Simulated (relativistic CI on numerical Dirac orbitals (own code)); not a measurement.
## Energy levels of Np35+

Computed by Dirac-Coulomb-Breit CI, KLI orbitals optimised for each configuration, model QED (radiative potential, 1s self-energy scaled to tabulated hydrogen-like ionisation energies), unscaled Slater integrals (own radial code, finite nucleus).

CI space (outside the closed core [Ar] 3d10): 4s2 4p6 4d10 4f12, 4s2 4p6 4d10 4f11 5s, 4s2 4p6 4d9 4f13, 4s2 4p6 4d10 4f10 5s2, 4s2 4p6 4d8 4f14, 4s2 4p6 4d10 4f11 5p, 4s2 4p6 4d10 4f10 5s 5p, 4s2 4p5 4d10 4f13, 4s2 4p6 4d10 4f11 5d, 4s2 4p6 4d10 4f10 5p2, 4s2 4p6 4d10 4f10 5s 5d, 4s2 4p6 4d9 4f12 5s, 4s2 4p6 4d9 4f11 5s2, 4s2 4p6 4d10 4f11 5f, 4s 4p6 4d10 4f13, 4s2 4p4 4d10 4f14, 4s2 4p6 4d8 4f13 5s, 4s2 4p6 4d9 4f12 5p, 4s2 4p6 4d10 4f11 6s, 4s2 4p6 4d10 4f11 5g, 4s2 4p6 4d10 4f11 6p, 4s2 4p5 4d9 4f14, 4s2 4p6 4d10 4f11 6d, 4s2 4p6 4d8 4f13 5d, 4s2 4p5 4d10 4f12 5s, 4p6 4d10 4f14, 4s2 4p6 4d10 4f11 7s, 4s 4p6 4d9 4f14, 4s2 4p4 4d10 4f13 5s, 4s 4p6 4d10 4f12 5s, 4s 4p5 4d10 4f14, 4s 4p5 4d10 4f13 5s, 4s 4p6 4d10 4f12 6s. Levels of other configurations are missing.

The lowest level is 4s2 4p6 4d10 4f12 3H_6, with 95 % of that term; Hund's rules for 4s2 4p6 4d10 4f12 give 3H with J = 6, in agreement.

| No. | Configuration | Term | J | E (cm⁻¹) | % | Landé g | jj configuration (%) |
| --- | --- | --- | --- | --- | --- | --- | --- |
| 1 | 4s2 4p6 4d10 4f12 | 3H | 6 | 0 | 95 | 1.154 | 4f7/2^6 (97) |
| 2 | 4s2 4p6 4d10 4f12 | 3F | 4 | 12747 | 60 | 1.137 | 4f7/2^6 (100) |
| 3 | 4s2 4p6 4d10 4f12 | 1D | 2 | 57590 | 52 | 1.016 | 4f7/2^6 (95) |
| 4 | 4s2 4p6 4d10 4f12 | 3H | 5 | 95295 | 100 | 1.028 | 4f5/2^5 4f7/2^7 (100) |
| 5 | 4s2 4p6 4d10 4f12 | 3F | 4 | 110194 | 36 | 1.026 | 4f5/2^5 4f7/2^7 (99) |
| 6 | 4s2 4p6 4d10 4f12 | 3F | 3 | 114416 | 100 | 1.078 | 4f5/2^5 4f7/2^7 (100) |
| 7 | 4s2 4p6 4d10 4f12 | 3P | 0 | 129743 | 68 |  | 4f7/2^6 (93) |
| 8 | 4s2 4p6 4d10 4f12 | 3P | 2 | 155549 | 57 | 1.139 | 4f5/2^5 4f7/2^7 (89) |
| 9 | 4s2 4p6 4d10 4f12 | 1I | 6 | 170309 | 95 | 1.002 | 4f5/2^5 4f7/2^7 (97) |
| 10 | 4s2 4p6 4d10 4f12 | 3P | 1 | 184365 | 100 | 1.496 | 4f5/2^5 4f7/2^7 (100) |
| 11 | 4s2 4p6 4d10 4f12 | 3H | 4 | 203017 | 67 | 0.871 | 4f5/2^4 4f7/2^8 (99) |
| 12 | 4s2 4p6 4d10 4f12 | 1D | 2 | 245827 | 47 | 0.995 | 4f5/2^4 4f7/2^8 (93) |
| 13 | 4s2 4p6 4d10 4f12 | 1S | 0 | 346216 | 68 |  | 4f5/2^4 4f7/2^8 (93) |
| 14 | 4f11(4I°) 5s | 5I° | 8 | 1610439 | 85 | 1.225 | 4f7/2^5 5s (92) |
| 15 | 4f11(4I°) 5s | 3I° | 7 | 1627857 | 56 | 1.122 | 4f7/2^5 5s (93) |
| 16 | 4f11(2G°) 5s | 3G° | 5 | 1649762 | 44 | 1.243 | 4f7/2^5 5s (98) |
| 17 | 4f11(2G°) 5s | 3G° | 4 | 1659083 | 24 | 1.040 | 4f7/2^5 5s (97) |
| 18 | 4f11(2H°) 5s | 3H° | 6 | 1661525 | 51 | 1.206 | 4f7/2^5 5s (92) |
| 19 | 4f11(2H°) 5s | 3H° | 5 | 1671433 | 27 | 1.048 | 4f7/2^5 5s (90) |
| 20 | 4f11(2P°) 5s | 3P° | 2 | 1672920 | 39 | 1.449 | 4f7/2^5 5s (96) |
| 21 | 4f11(2D°) 5s | 3D° | 1 | 1678245 | 40 | 0.914 | 4f7/2^5 5s (98) |
| 22 | 4f11(4I°) 5s | 5I° | 7 | 1708085 | 68 | 1.155 | 4f5/2^5 4f7/2^6 5s (95) |
| 23 | 4f11(2D°) 5s | 3D° | 3 | 1711912 | 58 | 1.298 | 4f7/2^5 5s (86) |
| 24 | 4f11(4I°) 5s | 5I° | 6 | 1713934 | 54 | 1.044 | 4f5/2^5 4f7/2^6 5s (95) |
| 25 | 4f11(2D°) 5s | 3D° | 2 | 1717640 | 32 | 1.021 | 4f7/2^5 5s (85) |
| 26 | 4f11(2F°) 5s | 3F° | 4 | 1730931 | 38 | 1.276 | 4f7/2^5 5s (78) |
| 27 | 4f11(2F°) 5s | 3F° | 3 | 1739314 | 27 | 1.035 | 4f7/2^5 5s (84) |
| 28 | 4f11(4F°) 5s | 5F° | 5 | 1741521 | 36 | 1.132 | 4f5/2^5 4f7/2^6 5s (95) |
| 29 | 4f11(2H°) 5s | 3H° | 4 | 1741794 | 30 | 0.953 | 4f5/2^5 4f7/2^6 5s (90) |
| 30 | 4f11(4G°) 5s | 5G° | 6 | 1749274 | 43 | 1.190 | 4f5/2^5 4f7/2^6 5s (93) |
| 31 | 4f11(4F°) 5s | 5F° | 4 | 1756474 | 28 | 1.160 | 4f5/2^5 4f7/2^6 5s (94) |
| 32 | 4f11(4S°) 5s | 5S° | 2 | 1756810 | 48 | 1.487 | 4f5/2^5 4f7/2^6 5s (94) |
| 33 | 4f11(4G°) 5s | 5G° | 5 | 1757051 | 31 | 1.071 | 4f5/2^5 4f7/2^6 5s (88) |
| 34 | 4f11(2G°) 5s | 3G° | 3 | 1757810 | 35 | 1.013 | 4f5/2^5 4f7/2^6 5s (96) |
| 35 | 4f11(2K°) 5s | 3K° | 8 | 1762536 | 69 | 1.118 | 4f5/2^5 4f7/2^6 5s (88) |
| 36 | 4f11(4S°) 5s | 3S° | 1 | 1765123 | 44 | 1.075 | 4f5/2^5 4f7/2^6 5s (98) |
| 37 | 4f11(2K°) 5s | 3K° | 7 | 1768924 | 39 | 1.004 | 4f5/2^5 4f7/2^6 5s (91) |
| 38 | 4f11(4G°) 5s | 5G° | 5 | 1772929 | 39 | 1.210 | 4f5/2^5 4f7/2^6 5s (90) |
| 39 | 4f11(4G°) 5s | 3G° | 4 | 1781547 | 34 | 1.120 | 4f5/2^5 4f7/2^6 5s (93) |
| 40 | 4f11(2D°) 5s | 3D° | 3 | 1783316 | 47 | 1.277 | 4f5/2^5 4f7/2^6 5s (92) |
| 41 | 4f11(2P°) 5s | 3P° | 0 | 1787302 | 80 |  | 4f5/2^5 4f7/2^6 5s (99) |
| 42 | 4f11(2D°) 5s | 1D° | 2 | 1789116 | 32 | 0.995 | 4f5/2^5 4f7/2^6 5s (89) |
| 43 | 4f11(2P°) 5s | 3P° | 1 | 1792694 | 51 | 1.325 | 4f5/2^5 4f7/2^6 5s (98) |
| 44 | 4f11(2I°) 5s | 3I° | 6 | 1798277 | 44 | 0.966 | 4f5/2^5 4f7/2^6 5s (94) |
| 45 | 4f11(2I°) 5s | 3I° | 7 | 1798674 | 62 | 1.085 | 4f5/2^5 4f7/2^6 5s (97) |
| 46 | 4f11(4D°) 5s | 5D° | 4 | 1806642 | 63 | 1.347 | 4f5/2^5 4f7/2^6 5s (92) |
| 47 | 4f11(4D°) 5s | 5D° | 2 | 1806927 | 28 | 0.917 | 4f5/2^5 4f7/2^6 5s (93) |
| 48 | 4f11(2I°) 5s | 3I° | 5 | 1807280 | 45 | 0.933 | 4f5/2^5 4f7/2^6 5s (89) |
| 49 | 4f11(2H°) 5s | 3H° | 6 | 1807934 | 43 | 1.069 | 4f5/2^5 4f7/2^6 5s (90) |
| 50 | 4f11(2D°) 5s | 3D° | 1 | 1809618 | 54 | 0.771 | 4f5/2^5 4f7/2^6 5s (90) |
| 51 | 4f11(2L°) 5s | 3L° | 9 | 1811672 | 100 | 1.106 | 4f5/2^5 4f7/2^6 5s (100) |
| 52 | 4f11(4D°) 5s | 3D° | 2 | 1811836 | 30 | 0.970 | 4f5/2^5 4f7/2^6 5s (86) |
| 53 | 4f11(4G°) 5s | 3G° | 3 | 1815396 | 23 | 1.054 | 4f5/2^5 4f7/2^6 5s (93) |
| 54 | 4f11(2L°) 5s | 3L° | 8 | 1818245 | 51 | 1.002 | 4f5/2^5 4f7/2^6 5s (99) |
| 55 | 4f11(4D°) 5s | 3D° | 3 | 1821456 | 57 | 1.224 | 4f5/2^5 4f7/2^6 5s (83) |
| 56 | 4f11(4I°) 5s | 3I° | 6 | 1824266 | 34 | 1.099 | 4f5/2^4 4f7/2^7 5s (90) |
| 57 | 4f11(4I°) 5s | 5I° | 5 | 1825506 | 38 | 0.977 | 4f5/2^4 4f7/2^7 5s (79) |
| 58 | 4f11(4I°) 5s | 5I° | 4 | 1835358 | 34 | 0.876 | 4f5/2^4 4f7/2^7 5s (64) |
| 59 | 4f11(4I°) 5s | 3I° | 5 | 1840652 | 35 | 1.041 | 4f5/2^4 4f7/2^7 5s (67) |
| 60 | 4f11(2H°) 5s | 3H° | 4 | 1849716 | 55 | 0.877 | 4f5/2^5 4f7/2^6 5s (64) |
| 61 | 4f11(2G°) 5s | 3G° | 5 | 1852087 | 34 | 1.070 | 4f5/2^5 4f7/2^6 5s (61) |
| 62 | 4f11(2G°) 5s | 3G° | 3 | 1860276 | 43 | 0.946 | 4f5/2^4 4f7/2^7 5s (83) |
| 63 | 4f11(2G°) 5s | 3G° | 4 | 1866567 | 44 | 1.062 | 4f5/2^4 4f7/2^7 5s (76) |
| 64 | 4f11(4F°) 5s | 5F° | 2 | 1867920 | 30 | 1.042 | 4f5/2^4 4f7/2^7 5s (90) |
| 65 | 4f11(4G°) 5s | 3G° | 3 | 1872850 | 29 | 1.080 | 4f5/2^4 4f7/2^7 5s (87) |
| 66 | 4f11(4F°) 5s | 5F° | 1 | 1874547 | 29 | 0.943 | 4f5/2^4 4f7/2^7 5s (91) |
| 67 | 4f11(4F°) 5s | 3F° | 2 | 1875818 | 30 | 1.175 | 4f5/2^4 4f7/2^7 5s (94) |
| 68 | 4f11(2I°) 5s | 3I° | 7 | 1881446 | 38 | 1.059 | 4f5/2^4 4f7/2^7 5s (94) |
| 69 | 4f11(2K°) 5s | 3K° | 6 | 1881495 | 49 | 0.932 | 4f5/2^4 4f7/2^7 5s (92) |
| 70 | 4f11(2G°) 5s | 3G° | 3 | 1895917 | 78 | 0.806 | 4f5/2^5 4f7/2^6 5s (65) |

Energies count from the lowest computed level; ° marks odd parity. Percentages are summed over parent terms; the parents shown are those of the largest component, closed shells are left out there. Filled j subshells are mostly left out of the jj labels.

The mean weight of the leading LS term, summed over parents, in these 70 levels is 50 %, and that of the leading jj configuration (from the same eigenvectors) 90 %, so the LS labels are nominal.

At this charge energies of transitions that change n are usually good to better than 1 %, and those within a shell (Δn = 0) to a few per cent. Terms inside the open d or f shell come out too wide with unscaled integrals, by 10 to 20 % near the neutral atom and by less at high charge.

LS names give the leading component of a level, which can be under half, so a name can repeat, a term be missing and a line seem to break the LS rules.

Time and hardware: the calculation behind this needed 17 s of wall time on one thread (processor not recorded).
